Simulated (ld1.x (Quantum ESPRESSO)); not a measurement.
## Pseudopotential generation for actinium: ultrasoft, LDA (PZ), scalar-relativistic.

Input for ld1.x (Quantum ESPRESSO) 7.5:

```
&input
   title='Ac', zed=89., rel=1, dft='PZ', iswitch=3,
   config='[Rn] 5f0 6d1 7s1.5 7p0.5',
   nld=4, rlderiv=3.25, eminld=-8.0, emaxld=5.0, deld=0.04
 /
 &inputp
   pseudotype=3, tm=.true., lloc=-2, rcloc=2.80,
   nlcc=.false.,
   which_augfun='PSQ', rmatch_augfun_nc=.true.,
   file_pseudopw='Ac.UPF', file_wfcaegen='ae.wfc', file_wfcncgen='nc.wfc', file_beta='beta', file_chi='chi', file_wfcusgen='us.wfc'
 /
8
6S  1  0   2.00   0.00  2.00  2.20  0.0
7S  2  0   1.50   0.00  2.00  2.20  0.0
6P  2  1   6.00   0.00  2.55  3.00  0.0
7P  3  1   0.50   0.00  2.55  3.00  0.0
5D  3  2  10.00   0.00  1.25  1.40  0.0
6D  4  2   1.00   0.00  1.25  1.40  0.0
5F  4  3   0.00   0.00  1.75  2.00  0.0
5F  4  3   0.00   0.30  1.75  2.00  0.0
 &test
   configts(1)='5d10 5f0 6s2 6p6 6d1 7s1.5 7p0.5'
 /
```

Command:

```bash
ld1.x < Ac.in > Ac.out
```

Output (shortened: banner, matrices, multipoles, cross overlaps and the repeated all-electron block are left out):

```
Program LD1 v.7.5
     --------------------------- All-electron run ----------------------------

     Ac
     scalar relativistic calculation

     atomic number is 89.00
     dft =PZ   lsd =0 sic =0 latt =0  beta=0.20 tr2=1.0E-14
     Exchange-correlation= PZ
                           (   1   1   0   0   0   0   0)
     mesh =1289 r(mesh) = 100.62127 a.u. xmin = -7.00 dx = 0.01250
     1 Ry =  13.60569312 eV, c = 137.03599908

     n l     nl                  e(Ry)          e(Ha)          e(eV)
     1 0     1S 1( 2.00)     -7867.6396     -3933.8198   -107044.6902
     2 0     2S 1( 2.00)     -1452.5570      -726.2785    -19763.0450
     2 1     2P 1( 6.00)     -1219.6931      -609.8465    -16594.7695
     3 0     3S 1( 2.00)      -362.2323      -181.1161     -4928.4214
     3 1     3P 1( 6.00)      -297.0596      -148.5298     -4041.7011
     4 0     4S 1( 2.00)       -89.9778       -44.9889     -1224.2099
     4 1     4P 1( 6.00)       -68.6676       -34.3338      -934.2700
     3 2     3D 1(10.00)      -237.6825      -118.8412     -3233.8349
     5 0     5S 1( 2.00)       -19.3706        -9.6853      -263.5508
     5 1     5P 1( 6.00)       -12.9197        -6.4599      -175.7821
     4 2     4D 1(10.00)       -46.2806       -23.1403      -629.6794
     6 0     6S 1( 2.00)        -3.0497        -1.5248       -41.4927
     5 2     5D 1(10.00)        -5.9426        -2.9713       -80.8533
     4 3     4F 1(14.00)       -22.1777       -11.0888      -301.7429
     6 1     6P 1( 6.00)        -1.5362        -0.7681       -20.9010
     5 3     5F 1( 0.00)        -0.0539        -0.0270        -0.7338
     6 2     6D 1( 1.00)        -0.2113        -0.1057        -2.8755
     7 0     7S 1( 1.50)        -0.3305        -0.1652        -4.4964
     7 1     7P 1( 0.50)        -0.1158        -0.0579        -1.5753

     final scf error:  7.7E-15 reached in  33 iterations

     Etot =  -51381.536272 Ry,  -25690.768136 Ha, -699081.414701 eV

     Ekin =   59686.371239 Ry,   29843.185620 Ha,  812074.450707 eV
     Encl = -129469.855657 Ry,  -64734.927829 Ha,-1761527.124751 eV
     Eh   =   19265.575638 Ry,    9632.787819 Ha,  262121.509963 eV
     Exc  =    -863.627491 Ry,    -431.813746 Ha,  -11750.250620 eV

     normalization and overlap integrals

     s(1S/1S) =  1.000000  <r> =   0.0143  <r2> =    0.0003  r(max) =   0.0086
     s(2S/2S) =  1.000000  <r> =   0.0602  <r2> =    0.0043  r(max) =   0.0510
     s(2P/2P) =  1.000000  <r> =   0.0556  <r2> =    0.0038  r(max) =   0.0428
     s(3S/3S) =  1.000000  <r> =   0.1553  <r2> =    0.0276  r(max) =   0.1439
     s(3P/3P) =  1.000000  <r> =   0.1588  <r2> =    0.0293  r(max) =   0.1457
     s(4S/4S) =  1.000000  <r> =   0.3378  <r2> =    0.1288  r(max) =   0.3203
     s(4P/4P) =  1.000000  <r> =   0.3628  <r2> =    0.1494  r(max) =   0.3409
     s(3D/3D) =  1.000000  <r> =   0.1443  <r2> =    0.0243  r(max) =   0.1193
     s(5S/5S) =  1.000000  <r> =   0.7135  <r2> =    0.5691  r(max) =   0.6696
     s(5P/5P) =  1.000000  <r> =   0.8046  <r2> =    0.7267  r(max) =   0.7493
     s(4D/4D) =  1.000000  <r> =   0.3775  <r2> =    0.1641  r(max) =   0.3452
     s(6S/6S) =  1.000000  <r> =   1.5961  <r2> =    2.8464  r(max) =   1.4533
     s(5D/5D) =  1.000000  <r> =   0.9611  <r2> =    1.0506  r(max) =   0.8597
     s(4F/4F) =  1.000000  <r> =   0.3788  <r2> =    0.1688  r(max) =   0.3009
     s(6P/6P) =  1.000000  <r> =   1.9726  <r2> =    4.3824  r(max) =   1.7531
     s(5F/5F) =  1.000000  <r> =   2.0969  <r2> =    6.2348  r(max) =   1.2666
     s(6D/6D) =  1.000000  <r> =   3.4597  <r2> =   14.2024  r(max) =   2.6482
     s(7S/7S) =  1.000000  <r> =   4.2554  <r2> =   20.4220  r(max) =   3.6651
     s(7P/7P) =  1.000000  <r> =   6.1324  <r2> =   42.7939  r(max) =   5.2011

     ------------------------ End of All-electron run ------------------------

     --------------------- Generating US pseudopotential ---------------------

      Generating local potential from pseudized AE potential:
      Matching radius rcloc =   2.8000
      Enforcing V''(0)=0 (lloc=-2)

      Local pseudo, rcloc= 2.819 Estimated cut-off energy=     4.05 Ry
      Wfc-us  6S rcutus= 2.195  Estimated cut-off energy=    11.07 Ry
      Wfc-us  7S rcutus= 2.195  Estimated cut-off energy=    20.85 Ry
      Wfc-us  6P rcutus= 2.963  Estimated cut-off energy=     9.72 Ry
      Wfc-us  7P rcutus= 2.963  Estimated cut-off energy=    17.73 Ry
      Wfc-us  5D rcutus= 1.400  Estimated cut-off energy=    61.88 Ry
      Wfc-us  6D rcutus= 1.400  Estimated cut-off energy=   105.78 Ry
      Wfc-us  5F rcutus= 1.986  Estimated cut-off energy=    39.57 Ry
      Wfc-us  5F rcutus= 1.986  Estimated cut-off energy=    41.33 Ry

     Q pseudized with Bessel functions
     Expected ecutrho=     297.3877 due to l1=  2   l2=  3

     ------------------- End of pseudopotential generation -------------------

     Computing logarithmic derivative in   3.25481
     Computing logarithmic derivative in   3.25481
     Computing the partial wave expansion
     R is outside the sphere for l=    0 j= 0.00
     R is outside the sphere for l=    0 j= 0.00
     R is outside the sphere for l=    1 j= 0.00
     R is outside the sphere for l=    1 j= 0.00
     R is outside the sphere for l=    2 j= 0.00
     R is outside the sphere for l=    2 j= 0.00
     R is outside the sphere for l=    3 j= 0.00
     R is outside the sphere for l=    3 j= 0.00

     ---------------------- Testing the pseudopotential ----------------------

     Ac
     scalar relativistic calculation

     atomic number is 89.00   valence charge is 21.00
     dft =PZ   lsd =0 sic =0 latt =0  beta=0.20 tr2=1.0E-14
     mesh =1289 r(mesh) = 100.62127 xmin = -7.00 dx = 0.01250

     n l     nl             e AE (Ry)        e PS (Ry)    De AE-PS (Ry)
     3 2     5D   1(10.00)       -5.94260       -5.94250       -0.00010
     4 3     5F   1( 0.00)       -0.05393       -0.05388       -0.00005
     1 0     6S   1( 2.00)       -3.04965       -3.04961       -0.00005
     2 1     6P   1( 6.00)       -1.53620       -1.53616       -0.00004
     4 2     6D   1( 1.00)       -0.21134       -0.21133       -0.00001
     2 0     7S   1( 1.50)       -0.33048       -0.33047       -0.00001
     3 1     7P   1( 0.50)       -0.11578       -0.11578       -0.00000

     eps = 3.7E-17  iter =  6

     Etot =  -51381.536272 Ry,  -25690.768136 Ha, -699081.414701 eV
     Etotps =  -316.253209 Ry,    -158.126605 Ha,   -4302.844114 eV

     Ekin =     113.885763 Ry,      56.942882 Ha,    1549.494745 eV
     Encl =    -521.335995 Ry,    -260.667998 Ha,   -7093.137568 eV
     Ehrt =     248.587962 Ry,     124.293981 Ha,    3382.211526 eV
     Ecxc =     -25.098037 Ry,     -12.549018 Ha,    -341.476189 eV
     Epseu=    -132.292902 Ry,     -66.146451 Ha,   -1799.936626 eV

     ---------------------- End of pseudopotential test ----------------------
```

Generation and configuration tests took about 2 s on one core of a shared server CPU.

Transferability test of the new file with ld1.x, input:

```
&input
   title='Ac', zed=89., rel=1, dft='PZ', iswitch=2,
   config='[Rn] 5f0 6d1 7s1.5 7p0.5'
 /
 &test
   file_pseudo='Ac.UPF', nconf=10,
   configts(1)='5d10 5f0 6s2 6p6 6d1 7s1.5 7p0.5',
   configts(2)='5d10 5f0 6s2 6p6 6d1 7s2 7p0',
   configts(3)='5d10 5f0 6s2 6p6 6d1 7s1 7p0',
   configts(4)='5d10 5f0 6s2 6p6 6d1 7s0 7p0',
   configts(5)='5d10 5f0 6s2 6p6 6d1 7s0 7p2',
   configts(6)='5d10 5f0 6s2 6p6 6d0 7s0 7p0',
   configts(7)='5d10 5f0 6s2 6p6 6d0 7s2 7p0',
   configts(8)='5d10 5f0 6s2 6p5 6d1 7s2 7p0',
   configts(9)='5d10 5f0 6s2 6p6 6d1 7s1.5 7p0.5', lsdts(9)=1,
   configts(10)='5d10 5f0 6s2 6p6 6d1 7s2 7p0', lsdts(10)=1
 /
```

```bash
ld1.x < Ac.test.in > Ac.test.out
```

Pseudopotential blocks of its output, shortened (energy terms left out):

```
     ---------------------- Testing the pseudopotential ----------------------

     n l     nl             e AE (Ry)        e PS (Ry)    De AE-PS (Ry)
     3 2     5D   1(10.00)       -5.94260       -5.94250       -0.00010
     4 3     5F   1( 0.00)       -0.05393       -0.05388       -0.00005
     1 0     6S   1( 2.00)       -3.04965       -3.04961       -0.00005
     2 1     6P   1( 6.00)       -1.53620       -1.53616       -0.00004
     4 2     6D   1( 1.00)       -0.21134       -0.21133       -0.00001
     2 0     7S   1( 1.50)       -0.33048       -0.33047       -0.00001
     3 1     7P   1( 0.50)       -0.11578       -0.11578       -0.00000

     eps = 3.3E-17  iter =  6

     Etot =  -51381.536272 Ry,  -25690.768136 Ha, -699081.414701 eV
     Etotps =  -316.253209 Ry,    -158.126605 Ha,   -4302.844114 eV

     ---------------------- End of pseudopotential test ----------------------
```

The test run then stopped with an error in chargeps: “negative rho”.
